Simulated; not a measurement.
## Energy profile

The step: CH₄F₂OSi ([CH3][O][SiH]([F])[F]) → SiH₂F₂ ([F][SiH2][F]) + CH₂O ([CH2][O]); bonds formed: Si1–H4; bonds broken: Si1–O2, C3–H4 (atoms numbered as in the saddle structure below).

```csv
atom,x (Å),y (Å),z (Å)
Si1,-0.8676,0.1648,0.4327
O2,0.3105,0.7920,-1.1057
C3,1.1037,-0.0839,-0.6536
H4,0.5325,-0.4854,0.7545
F5,-1.7050,-0.6758,-0.6185
F6,-1.5129,-0.3992,1.7939
H7,-0.9912,1.6084,0.6222
H8,2.0717,0.2044,-0.2139
H9,1.0584,-1.1253,-1.0116
```

Electronic energies by CCSD(T) at an estimated basis limit (MP2 extrapolated from triple and quadruple zeta, plus CCSD(T) − MP2 in triple zeta), on PBE0-D4/def2-TZVP structures; CH4F2OSi, singlet; no counterpoise correction. Basis: def2-TZVPP and def2-QZVPP; cores frozen in the correlated methods. Extrapolation: Hartree–Fock as exp(−7.88 √X), correlation as X^−2.97.

Task: Give the profile in kJ/mol, counted from the start structure. (Judge from chemistry; the value comes from the calculation.)

Result: The calculation gives:
| point | kJ/mol |
| --- | --- |
| start structure | 0.0 |
| saddle | 340.7 |
| end structure | 210.1 |
| separated: SiH2F2 (linked as [F][SiH2][F]; Si1, H4, F5, F6, H7; singlet) + CH2O (linked as [CH2][O]; O2, C3, H8, H9; singlet) | 232.1 |

The T1 diagnostic stays at or below 0.017.

For scale, one of the runs: CCSD(T)/def2-TZVPP, 222 basis functions, launched by `dft run in.yaml --threads 4 --pin off --events-out ev --progress --plain --max-ram 9574MiB`. The run took 2.1 min on 4 CPU threads of an Arm Neoverse V1 (shared host), with 3.7 GiB of host memory at its peak.
